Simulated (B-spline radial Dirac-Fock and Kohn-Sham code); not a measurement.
**Bk⁵⁺: scattering cross sections and density moments**

System: berkelium as Bk⁵⁺ in the configuration 1s2 2s2 2p6 3s2 3p6 3d10 4s2 4p6 4d10 4f14 5s2 5p6 5d10 5f6 6s2 6p6.

Level of theory: Dirac-Fock orbitals of the configuration average with a finite nucleus; a radial B-spline solver.

```
Sum of ⟨r⟩                          : 44.37 bohr
Sum of ⟨r²⟩                         : 42.49 bohr²
Sum of ⟨1/r⟩                        : 865.31 per bohr
Langevin diamagnetic susceptibility : -33.7 × 10⁻⁶ cm³/mol
Lamb shielding (α²/3)Σ⟨1/r⟩         : 15360 ppm
```

Coherent scattering is the Thomson cross section weighted by f₀², without anomalous dispersion; incoherent scattering is Klein-Nishina weighted by S. The Lamb formula is the non-relativistic shielding expression. Electron correlation is left out.

```csv
hν (keV),coherent (b),incoherent (b),incoherent per electron (b)
1,5510,0.6566,0.00714
2,5187,2.244,0.0244
17.4793,1406,22.43,0.244
30,713.5,29.27,0.318
50,347.3,34.48,0.375
100,114.6,36.93,0.401
200,34.67,33.97,0.369
500,6.501,25.74,0.280
```

Incoherent scattering overtakes coherent scattering between 200 and 500 keV.

Values without a named source are computed, but for edge energies of neutral atoms, which are taken from tables.
